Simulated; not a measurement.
Values are calculated unless marked as measured or tabulated.
The einsteinium anion Es- inside a hard spherical wall (all orbitals vanish at R), configuration held at [Rn] 5f12 7s2 and not refilled when levels cross. Level of theory: scalar-relativistic Kohn-Sham, r2SCAN, spin-unpolarised, spherical densities, finite nucleus; meta-GGA in the generalised Kohn-Sham scheme; Fermi nuclear charge, rms radius 5.85 fm (estimated from 0.836 A^(1/3) + 0.57 fm) (a radial shooting solver on a logarithmic mesh with Libxc functionals). Eigenvalues in eV, with the zero of energy where the potential of the charges vanishes at infinity; a dash marks a level that is unbound or too diffuse for the functional's potential to be trusted. A positive occupied level is held by the wall or, in an anion where self-interaction has pushed it up, behind a barrier. The pressure on the wall is -dE/dV.

| R (bohr) | E (hartree) | kinetic (hartree) | e(6s) | e(6p) | e(7s) | e(7p, empty) | e(6d, empty) | e(5f) | pressure (GPa) |
|---|---|---|---|---|---|---|---|---|---|
| 20 | -33798.5381 | 41075.564 | -52.298 | -18.957 | 0.121 | - | - | 2.542 | 0.0103 |
| 15 | -33798.5304 | 41075.495 | -51.113 | -17.885 | 0.659 | - | - | 3.739 | 0.0150 |
| 10 | -33798.5117 | 41075.548 | -49.703 | -16.532 | 1.506 | 3.913 | 5.179 | 5.138 | 0.238 |
| 8 | -33798.4729 | 41075.700 | -48.436 | -15.294 | 2.583 | 5.835 | 6.755 | 6.382 | 1.25 |
| 7 | -33798.4246 | 41075.874 | -47.393 | -14.291 | 3.658 | 7.733 | 8.043 | 7.409 | 3.23 |
| 5 | -33798.0858 | 41077.077 | -43.401 | -10.618 | 9.457 | 17.697 | 13.207 | 11.414 | 35.4 |
| 3.5 | -33796.4049 | 41083.809 | -33.940 | -1.831 | 30.272 | 49.344 | 26.585 | 21.615 | 531 |
| 3 | -33794.1890 | 41092.717 | -25.922 | 6.530 | 52.246 | 79.234 | 39.058 | 30.807 | 1750 |
| 2.5 | -33788.3851 | 41114.864 | -10.478 | 24.535 | 100.17 | 139.85 | 65.214 | 48.548 | 6980 |
| 2 | -33770.5616 | 41178.211 | 25.777 | 70.619 | 217.27 | 279.28 | 129.55 | 86.047 | 36200 |

Cost: 10 timed runs behind this took 0.19 to 1.8 s of wall time each (median 0.23 s), on one thread (processor not recorded).
